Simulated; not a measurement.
Two isomers of C2H6FGeN: A = `N/C(F)=[CH]/[GeH3]`, B = `C=C[NH][GeH2][F]`.

Computed with an electronic-structure code on PBE0-D4/def2-TZVP structures; ΔE is electronic, products minus reactants. CCSD(T)/CBS is the MP2 limit (def2-TZVPP, def2-QZVPP) plus CCSD(T) − MP2 in def2-TZVPP, frozen cores. DFT in def2-TZVPP. B3LYP here is the variant with VWN-RPA as its local correlation; programs differ in this. For Ge outer-core shells are correlated without core-valence functions, which leaves a few kJ/mol of doubt a bond. Scalar relativity is left out up to krypton. One conformer a species, not always the lowest.

(1) Which is lower in electronic energy at CCSD(T)/CBS, and by how much? (Estimate.)

(2) Give E(B) − E(A) in kcal/mol with MP2/def2-TZVPP, CCSD(T)/def2-TZVPP, r2SCAN-D4, B2PLYP, ωB97M-V, B3LYP-D4, CCSD/def2-TZVPP. (Estimate.)

Largest T1 diagnostic: 0.012.

Answers

(1) The calculation gave: B, by 34.3 kcal/mol.

(2) The calculation gave: MP2/def2-TZVPP -35.2, CCSD(T)/def2-TZVPP -33.6, r2SCAN-D4 -30.7, B2PLYP -34.1, ωB97M-V -31.6, B3LYP-D4 -32.8, CCSD/def2-TZVPP -33.9. None reverses the order clearly.

Wall-clock times of runs on species here (11 atoms): PBE0-D4/def2-TZVPP single point (2 runs), 3.7 s each; CCSD(T)/def2-TZVPP single point (2 runs), 5.2 to 5.7 min each. They ran on 4 threads of Arm Neoverse V1. The hosts were shared with other jobs. The program was a development build.
